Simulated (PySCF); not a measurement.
The aim was a calculation of BO, charge +1, singlet, at a GFN2-xTB geometry (a state made from the parent by changing its charge) with PBE0/cc-pVDZ (PySCF).

Here is a job for PySCF.
```python
from pyscf import gto, scf, dft

mol = gto.Mole()
mol.atom = '''
    B    -0.00000000   -0.00000000   -0.70456548
    O     0.00000000    0.00000000    0.44035342
'''
mol.basis = 'cc-pvdz'
mol.charge = 1
mol.verbose = 4
mol.build()

mf = dft.RKS(mol)
mf.xc = '0.25*HF + PBE, PBE'
mf.kernel()
```

The log (banner, timings and long lists left out):

```
PySCF version 2.14.0

[INPUT] verbose = 4
[INPUT] num. atoms = 2
[INPUT] num. electrons = 12
[INPUT] charge = 1
[INPUT] spin (= nelec alpha-beta = 2S) = 0
[INPUT] symmetry False subgroup None
[INPUT] Mole.unit = angstrom
[INPUT] Symbol           X                Y                Z      unit          X                Y                Z       unit  Magmom
[INPUT]  1 B      0.000000000000   0.000000000000  -0.704565480000 AA    0.000000000000   0.000000000000  -1.331435794023 Bohr   0.0
[INPUT]  2 O      0.000000000000   0.000000000000   0.440353420000 AA    0.000000000000   0.000000000000   0.832147361816 Bohr   0.0

nuclear repulsion = 18.4878496082124
number of shells = 10
number of NR pGTOs = 52
number of NR cGTOs = 28
basis = cc-pvdz
ecp = {}

******** <class 'pyscf.dft.rks.RKS'> ********
method = RKS
initial guess = minao
damping factor = 0
level_shift factor = 0
DIIS = <class 'pyscf.scf.diis.CDIIS'>
diis_start_cycle = 1
diis_space = 8
diis_damp = 0
SCF conv_tol = 1e-09
SCF conv_tol_grad = None
SCF max_cycles = 50
direct_scf = True
direct_scf_tol = 1e-13
XC library pyscf.dft.libxc version 7.1.2
    S. Lehtola, C. Steigemann, M. J. T. Oliveira, and M. A. L. Marques,  SoftwareX 7, 1–5 (2018)
XC functionals = 0.25*HF + PBE, PBE
    J. P. Perdew, K. Burke, and M. Ernzerhof,  Phys. Rev. Lett. 77, 3865 (1996)
    J. P. Perdew, K. Burke, and M. Ernzerhof,  Phys. Rev. Lett. 78, 1396 (1997)
    J. P. Perdew, K. Burke, and M. Ernzerhof,  Phys. Rev. Lett. 77, 3865 (1996)
    J. P. Perdew, K. Burke, and M. Ernzerhof,  Phys. Rev. Lett. 78, 1396 (1997)
radial grids:
    Treutler-Ahlrichs [JCP 102, 346 (1995); DOI:10.1063/1.469408] (M4) radial grids

becke partition: Becke, JCP 88, 2547 (1988); DOI:10.1063/1.454033
pruning grids: <function nwchem_prune>
grids dens level: 3
symmetrized grids: False
atomic radii adjust function: <function treutler_atomic_radii_adjust>
small_rho_cutoff = 0
Set gradient conv threshold to 3.16228e-05
Initial guess from minao.
tot grids = 28128
init E= -103.077108636061
  HOMO = -0.680979302463754  LUMO = -0.361128256716423  gap/eV = 8.70359
cycle= 1 E= -102.050600326434  delta_E= 1.03  |g|= 1.19  |ddm|= 1.84
  HOMO = -0.687905696620706  LUMO = -0.525236098350941  gap/eV = 4.42647
cycle= 2 E= -97.5830218659387  delta_E= 4.47  |g|= 3.83  |ddm|= 2.96
  HOMO = -0.833358038768144  LUMO = -0.61356227964316  gap/eV = 5.98095
cycle= 3 E= -102.367484129458  delta_E= -4.78  |g|= 0.259  |ddm|= 2.67
  HOMO = -0.838030490490808  LUMO = -0.661433410517545  gap/eV = 4.80545
cycle= 4 E= -102.38970569778  delta_E= -0.0222  |g|= 0.0371  |ddm|= 0.237
  HOMO = -0.831527524608331  LUMO = -0.654058741413007  gap/eV = 4.82917
cycle= 5 E= -102.390125612236  delta_E= -0.00042  |g|= 0.00651  |ddm|= 0.04
  HOMO = -0.833836146689937  LUMO = -0.655888266541834  gap/eV = 4.84221
cycle= 6 E= -102.390131512582  delta_E= -5.9e-06  |g|= 0.00468  |ddm|= 0.00773
  HOMO = -0.83412549506982  LUMO = -0.655877277746855  gap/eV = 4.85038
cycle= 7 E= -102.390135703456  delta_E= -4.19e-06  |g|= 0.00168  |ddm|= 0.0022
  HOMO = -0.834300240435977  LUMO = -0.655822999537941  gap/eV = 4.85661
cycle= 8 E= -102.390136302178  delta_E= -5.99e-07  |g|= 0.000204  |ddm|= 0.0011
  HOMO = -0.834321239850608  LUMO = -0.655817072925159  gap/eV = 4.85735
cycle= 9 E= -102.390136310831  delta_E= -8.65e-09  |g|= 3.33e-06  |ddm|= 0.000119
  HOMO = -0.834321115113611  LUMO = -0.655816498732528  gap/eV = 4.85736
cycle= 10 E= -102.390136310837  delta_E= -5.56e-12  |g|= 1.94e-07  |ddm|= 6.98e-06
  HOMO = -0.834321089372328  LUMO = -0.65581649698974  gap/eV = 4.85736
Extra cycle  E= -102.390136310837  delta_E= -4.26e-14  |g|= 9.01e-08  |ddm|= 4.98e-07
converged SCF energy = -102.390136310837
```

Q: Find the mistake and give the fix.

A: The exchange weights add up to more than one. The run ends without an error, but with the wrong result: -102.39014 Eh against -99.42370 Eh for the correct input (-2.97 Eh). Signs: functional in use 0.25*HF + PBE, PBE in place of pbe0. Mend: '0.25*HF + 0.75*PBE, PBE'.
```diff
 mf = dft.RKS(mol)
-mf.xc = '0.25*HF + PBE, PBE'
+mf.xc = 'pbe0'
 mf.kernel()
```
